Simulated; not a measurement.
A geometry optimisation was started from the structure below. HfI4 (intended: SMILES [I][Hf]([I])([I])[I]), every atom displaced at random, sigma 0.10 A.

```xyz
5

Hf     0.0264    -0.0384    -0.0197
I      2.1349    -0.5249    -1.4867
I      0.8555     0.3297     2.6364
I     -1.1950     2.3956    -0.9224
I     -1.8217    -2.1621    -0.2076
```
Charge 0, spin multiplicity 1.

Calculation: PBE-D3(BJ)/def2-TZVP with def2 ECPs, restricted as run.

After 4 energy evaluations the energy has fallen by 7.38 kcal/mol and the intended bonds are there. The end point (Td): minimum.

Final geometry:
```xyz
5

Hf     0.0002     0.0000    -0.0003
I      2.1504    -0.5379    -1.5252
I      0.7698     0.3079     2.5590
I     -1.1683     2.2645    -0.8630
I     -1.7519    -2.0345    -0.1705
```

Spin–orbit coupling is left out, which matters for heavy atoms. Bonds are judged by distance (1.2 times the sum of covalent radii, 1.32 for bridging hydrogen, 1.5 where pieces are held stiffly; atoms across a flat four-ring of two O, N, S or halogen bridges, and doubly bridged s-block atoms, are not joined).
